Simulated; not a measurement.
`C[SiH2][Te]` radical. Total charge 0; spin multiplicity 2. Te: def2 effective core potential.

| atom | x (Å) | y (Å) | z (Å) |
| --- | --- | --- | --- |
| C1 | -0.011 | 0.863 | -0.603 |
| Si2 | 0.052 | -0.770 | 0.299 |
| Te3 | -0.335 | -0.574 | 2.752 |
| H4 | 0.156 | 0.713 | -1.673 |
| H5 | 0.757 | 1.541 | -0.225 |
| H6 | -0.984 | 1.341 | -0.465 |
| H7 | 1.375 | -1.423 | 0.109 |
| H8 | -1.010 | -1.690 | -0.193 |

What are the harmonic wavenumbers in cm⁻¹ at PBE0-D4/def2-TZVP (finite differences of forces, unscaled)? (Estimate.)

The calculation gave: 134, 155, 210, 328, 514, 675, 727, 872, 876, 918, 1274, 1440, 1447, 2204, 2212, 3050, 3135, 3148.

Is this a minimum?

Yes, all 18 modes are real.

Give the ideal-gas thermochemistry at 298.15 K and 1 bar (rigid rotor, harmonic oscillator; point group Cs, symmetry number 1).

Zero-point energy 139.5 kJ/mol; H(298) − E = 156.9 kJ/mol; entropy 333.4 J/(mol·K), of which translation 173.1, rotation 110.3, vibration 44.2, electronic 5.8; G(298) − E = 57.5 kJ/mol.

And at 400, 500, 600, 800 and 1000 K?


```
T (K)  H − E (kJ/mol)  S (J/mol/K)  G − E (kJ/mol)
  400           166.2        359.9            22.2
  500           176.5        382.9           -15.0
  600           187.8        403.5           -54.3
  800           212.8        439.3          -138.7
 1000           240.3        470.0          -229.7
```

Rotational constants (cm⁻¹)?

0.5172, 0.05908, 0.05457.

Wall-clock times of runs on this molecule (8 atoms): PBE0-D4/def2-TZVP relaxation, 29 s; PBE0-D4/def2-TZVP vibrational analysis, 66 s. They ran on 4 threads of Intel Xeon 6975P-C. The hosts were shared, and the program was a development build.
